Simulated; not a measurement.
All-electron atom: Te V in [Kr] 4d10 5s2. Method: Dirac Kohn-Sham, PBE, spin-unpolarised, spherical densities, finite nucleus; Fermi nuclear charge, rms radius 4.7423 fm; computed with a radial shooting solver on a logarithmic mesh with Libxc functionals.

X-ray form factor f0, the Fourier transform of the density (f0(0) = 48):

sin(theta)/lambda (1/angstrom),f0 (electrons)
0.05,47.517
0.1,46.148
0.15,44.102
0.2,41.640
0.25,39.002
0.3,36.366
0.4,31.501
0.5,27.432
0.6,24.202
0.8,19.797
1,16.997
1.25,14.233
1.5,11.731
2,7.940

Cost: the run behind this took 0.18 s of wall time on one thread (processor not recorded).
